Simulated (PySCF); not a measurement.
## Electric field gradients and quadrupole coupling constants

Compound: C4H8GeO.
Numbering: `[GeH3:1][O:2][C:3]1=[CH:4][CH2:5][CH2:6]1` (hydrogens: H7, H8, H9 on Ge1; H10 on C4; H11, H12 on C5; H13, H14 on C6)

Geometry (PBE0-D3(BJ)/def2-SVP, Å), atoms numbered from 1 in this order:
```xyz
14
C4H8GeO angstrom
Ge     2.2979    0.4441    0.7100
O      0.6990    1.2677    0.5207
C     -0.4188    0.5455    0.4818
C     -0.7593   -0.7577    0.5671
C     -2.2321   -0.4502    0.4015
C     -1.8223    1.0506    0.3041
H      2.4753   -0.5232   -0.4717
H      2.2926   -0.3049    2.0524
H      3.3004    1.6002    0.6832
H     -0.2085   -1.6907    0.7055
H     -2.8761   -0.6882    1.2650
H     -2.7095   -0.8478   -0.5101
H     -2.1978    1.6968    1.1139
H     -2.0301    1.5343   -0.6641
```

Field gradients from the PBE0/pcSseg-1 density (PySCF, non-relativistic), principal values in atomic units, ordered |Vxx| ≤ |Vyy| ≤ |Vzz|:

```
atom      Vxx      Vyy     Vzz
 Ge1  -0.9088  -0.9251  1.8339
  O2  -0.4312  -1.0796  1.5108
```

Find the asymmetry η = (Vxx − Vyy)/Vzz and the couplings χ = eQV/h (234.96 MHz × Q in barn × V in au), with Q(73Ge) = −0.196 b, Q(17O) = −0.0256 b.

```json
{"atom": "Ge1", "environment": "germanium bonded to O and 3 H", "nucleus": "73Ge", "η": "0.01", "χzz (MHz)": "-84.46", "χxx (MHz)": "41.85", "χyy (MHz)": "42.60"}
{"atom": "O2", "environment": "oxygen bonded to C and Ge", "nucleus": "17O", "η": "0.43", "χzz (MHz)": "-9.09", "χxx (MHz)": "2.59", "χyy (MHz)": "6.49"}
```

The gradient is axial or nearly so (η below 0.05) at Ge1. The tensor is traceless: Vxx + Vyy + Vzz = 0.

What is Vzz at Ge1 in SI units (1 au = 9.71736 × 10²¹ V/m²)?

1.8339 au = 17.821 × 10²¹ V/m².

What couplings would deuterons (Q(2H) = 0.00286 b) have in place of the hydrogens, at this geometry?

```
atom  bonded to  bond length (Å)  Vzz (au)     η  χzz (kHz)
  H7        Ge1            1.537    0.1317  0.02         89
  H8        Ge1            1.537    0.1318  0.02         89
  H9        Ge1            1.530    0.1352  0.03         91
 H10         C4            1.092    0.3152  0.09        212
 H11         C5            1.103    0.2882  0.01        194
 H12         C5            1.103    0.2881  0.01        194
 H13         C6            1.102    0.2902  0.01        195
 H14         C6            1.102    0.2900  0.01        195
```

Isolated species at its PBE0-D3(BJ)/def2-SVP geometry (one conformer only). The calculation is non-relativistic, for germanium too. With a basis this small, the couplings can be 20 % off.

The PBE0/pcSseg-1 NMR shielding run behind this (14 atoms in its input) took 28 s of wall time on one thread of Arm Neoverse V1, with a peak memory of 0.92 GiB. The host was shared, so the time is rough.
